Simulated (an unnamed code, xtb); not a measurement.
Molecule: Hg₂, charge 1, multiplicity 2. SMILES: [Hg][Hg+]

Atoms: Hg1, Hg2. Bonds: Hg1-Hg2.

Optimised bond lengths (Å) and angles (degrees) at several levels: GFN1-xTB with xtb; GFN2-xTB with xtb; HF/def2-TZVP with the unnamed code; SVWN5/def2-TZVP with the unnamed code; PBE/def2-TZVP with the unnamed code; r2SCAN/def2-TZVP with the unnamed code; MP2/def2-TZVP with the unnamed code.

```json
[
 {"coordinate": "Hg1-Hg2", "GFN1-xTB": "2.694", "GFN2-xTB": "2.832", "HF/def2-TZVP": "2.903", "SVWN5/def2-TZVP": "2.717", "PBE/def2-TZVP": "2.847", "r2SCAN/def2-TZVP": "2.783", "MP2/def2-TZVP": "…"}
]
```

Task: Some entries are withheld; supply them.

Result: 
- Hg1-Hg2, MP2/def2-TZVP: 2.723
